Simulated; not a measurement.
The hassium ion Hs3+, configuration [Rn] 5f14 6d(up 2, down 2) 7s(up 0.5, down 0.5) (fractional occupations, a model configuration). All-electron calculation, scalar-relativistic Kohn-Sham, PBE, spin-polarised, spherical densities, point nucleus. Program: a radial shooting solver on a logarithmic mesh with Libxc functionals.

Unscreened Slater integrals over Kohn-Sham orbitals (hartree). They are taken over the spin-up orbitals.

integral      value
F0(7s,7s)   0.37972
F0(7s,6d)   0.42122
G2(7s,6d)   0.15241
F0(7s,5f)   0.47999
G3(7s,5f)  0.024518
F0(7s,6p)   0.45432
G1(7s,6p)  0.057090
F0(6d,6d)   0.49976
F2(6d,6d)   0.26900
F4(6d,6d)   0.18091
F0(6d,5f)   0.62058
F2(6d,5f)   0.18827
F4(6d,5f)  0.094693
G1(6d,5f)  0.070573
G3(6d,5f)  0.061429
G5(6d,5f)  0.048954
F0(6d,6p)   0.57154
F2(6d,6p)   0.28151
G1(6d,6p)   0.31455
G3(6d,6p)   0.19857
F0(5f,5f)    1.1309
F2(5f,5f)   0.57346
F4(5f,5f)   0.38058
F6(5f,5f)   0.28205
F0(5f,6p)   0.82049
F2(5f,6p)   0.33707
G2(5f,6p)   0.17458
G4(5f,6p)   0.13663
F0(6p,6p)   0.70336
F2(6p,6p)   0.38632

Derived for the open shells (J is the average intra-shell exchange parameter used in DFT+U). 6d: Racah B = F2/49 - 5 F4/441 = 0.003439 hartree, C = 35 F4/441 = 0.01436 hartree, C/B = 4.18, F4/F2 = 0.673, J = (F2 + F4)/14 = 0.03214 hartree.

Cost: the run behind this took 0.55 s on one thread (processor not recorded).
